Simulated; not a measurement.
Results of a calculation; reference values are marked as such.
Species: Hf3+. Configuration: [Xe] 4f14 5d(up 1, down 0). Code: a radial shooting solver on a logarithmic mesh with Libxc functionals. Model: scalar-relativistic Kohn-Sham, PBEsol, spin-polarised, spherical densities, point nucleus.

Normalised radial functions P(r) = r R(r), r in bohr:

| r | 5s up | 4f up | 5d down |
|---|---|---|---|
| 0.0009302 | 0.0555 | 0.0000 | 0.0000 |
| 0.001251 | 0.0695 | 0.0000 | 0.0000 |
| 0.001668 | 0.0857 | 0.0000 | 0.0000 |
| 0.002225 | 0.1045 | 0.0000 | 0.0000 |
| 0.002967 | 0.1252 | 0.0000 | 0.0001 |
| 0.003989 | 0.1470 | 0.0000 | 0.0002 |
| 0.005321 | 0.1661 | 0.0000 | 0.0004 |
| 0.007097 | 0.1785 | 0.0000 | 0.0008 |
| 0.009465 | 0.1771 | 0.0001 | 0.0018 |
| 0.01273 | 0.1519 | 0.0002 | 0.0039 |
| 0.01697 | 0.0948 | 0.0005 | 0.0082 |
| 0.02264 | 0.0009 | 0.0013 | 0.0165 |
| 0.03019 | -0.1206 | 0.0036 | 0.0321 |
| 0.04059 | -0.2382 | 0.0098 | 0.0600 |
| 0.05414 | -0.2813 | 0.0248 | 0.1022 |
| 0.07221 | -0.1844 | 0.0591 | 0.1572 |
| 0.09631 | 0.0629 | 0.1306 | 0.2088 |
| 0.1295 | 0.3402 | 0.2686 | 0.2201 |
| 0.1727 | 0.3788 | 0.4850 | 0.1432 |
| 0.2304 | 0.0367 | 0.7693 | -0.0351 |
| 0.3072 | -0.4538 | 1.0516 | -0.2455 |
| 0.4131 | -0.5555 | 1.2210 | -0.3411 |
| 0.5509 | -0.0165 | 1.1872 | -0.2022 |
| 0.7348 | 0.7396 | 0.9822 | 0.1301 |
| 0.9801 | 1.1103 | 0.6995 | 0.4994 |
| 1.318 | 0.9161 | 0.4225 | 0.7456 |
| 1.757 | 0.4830 | 0.2181 | 0.7683 |
| 2.344 | 0.1595 | 0.0905 | 0.6014 |
| 3.126 | 0.0301 | 0.0279 | 0.3521 |
| 4.203 | 0.0026 | 0.0054 | 0.1366 |
| 5.606 | 0.0001 | 0.0006 | 0.0331 |

5s up: eigenvalue -94.526 eV, 4 radial nodes at r = 0.0227, 0.0905, 0.235, 0.554 bohr, <r> = 1.13 bohr, 90 % of the charge inside 1.63 bohr. 4f up: eigenvalue -44.233 eV, 0 radial nodes, <r> = 0.675 bohr, 90 % of the charge inside 1.14 bohr. 5d down (empty): eigenvalue -26.591 eV, 2 radial nodes at r = 0.220, 0.664 bohr, <r> = 1.92 bohr, 90 % of the charge inside 2.93 bohr.

The run behind this took 0.34 s of wall time on one thread (processor not recorded).
